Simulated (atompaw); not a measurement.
## Building the PAW (atompaw) potential for Pa (Z = 91) (PBE, scalar-relativistic).

protactinium (Pa), PAW, made with atompaw 4.2.0.5 (PBE, scalar-relativistic). Core [Xe] 4f14, reference 5d10 5f2 6s2 6p6 6d1 7s1 7p0 (charge +1). Waves: 6s (bound): rc 2.35 bohr; 7s (bound): rc 2.60 bohr; 6p (bound): rc 2.35 bohr; 7p (bound, empty): rc 2.60 bohr; 5d (bound): rc 1.20 bohr; 6d (bound): rc 1.40 bohr; 5f (bound): rc 2.60 bohr; 5f channel at 1.3 Ry: rc 2.60 bohr. Local part: troulliermartins scheme with l = 4 at -0.5 Ry, radius 2.05 bohr. Core correction: smooth core density matched at 2.45 bohr. Augmentation charge: besselshape compensation charge, radius 2.15 bohr; PAW radius 2.60 bohr; waves and projectors: custom rrkj vanderbiltortho.

All-electron outer shells of the reference configuration (PBE, scalar-relativistic, ld1.x):

```csv
shell,level (eV),outermost node (bohr),outermost maximum (bohr)
5s,-300.59,0.38,0.65
5p,-202.86,0.41,0.71
5d,-99.05,0.43,0.82
6s,-51.64,0.80,1.39
6p,-28.36,0.91,1.65
7s,-9.12,1.79,3.41
5f,-8.26,0.45,1.11
6d,-7.81,1.10,2.40
7p,-5.29,2.23,4.49
```

(1) Estimate the cutoffs (Ry, on a coarse ladder) from which the occupation-weighted sum of valence levels, in a spherical-Bessel basis at the reference potential, stays within 10 and 1 mRy of its value at 400 Ry.

(2) Does the potential have ghost states?

(3) Is the overlap operator S = 1 + Σ q|β⟩⟨β| positive definite (Bessel basis up to 400 Ry)?

Results:

(1) 120 Ry and 200 Ry.

(2) Ghost state, extra bound levels that the all-electron valence spectrum of the same l lacks: s at -253.8 eV. A true bound ghost makes a file unfit for plane-wave use.

(3) Barely: its lowest eigenvalue is 0.024 (s channel).

The atompaw run behind this took 28 s of wall time on one thread of Intel Xeon Platinum 8259CL. The command was `atompaw < Pa.input > Pa.log`. The machine was shared with other jobs.
